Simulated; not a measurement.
Results of a calculation; reference values are marked as such.
Valence configurations of the fermium ion Fm+ (all share [Rn]). Level of theory: scalar-relativistic Kohn-Sham, LDA (Slater exchange, Perdew-Wang correlation), spin-unpolarised, spherical densities, finite nucleus; Fermi nuclear charge, rms radius 5.89 fm (estimated from 0.836 A^(1/3) + 0.57 fm) (a radial shooting solver on a logarithmic mesh with Libxc functionals). Energies are relative to 5f12 7s1; eigenvalues in eV.

valence	E (eV)	e(5f)	e(6d)	e(7p)	e(7s)
5f12 7s1	0.000	-12.068	-	-	-9.861
5f12 6d0.5 7s0.5	1.677	-11.589	-6.247	-	-9.635
5f12 6d1	3.381	-11.160	-5.992	-	-
5f11 7s2	4.422	-17.963	-	-	-11.323
5f12 7p1	4.647	-13.859	-	-6.202	-
5f11 6d0.5 7s1.5	5.773	-17.283	-8.270	-	-11.036
5f11 6d1 7s1	7.182	-16.648	-7.889	-	-10.765
5f11 6d1.5 7s0.5	8.643	-16.058	-7.536	-	-10.509
5f11 7s1 7p1	9.775	-19.715	-	-6.900	-12.371
5f10 6d0.5 7s1.5 7p1	20.401	-25.242	-11.800	-7.373	-13.399

NIST lists [Rn] 5f12 7s1 as the ground configuration; this level of theory agrees among the configurations tried. The energies are those of spherical spin-averaged densities, not of single terms.

Timing: 10 timed runs behind this needed 0.17 to 0.19 s of wall time each (median 0.18 s), on one thread (processor not recorded).
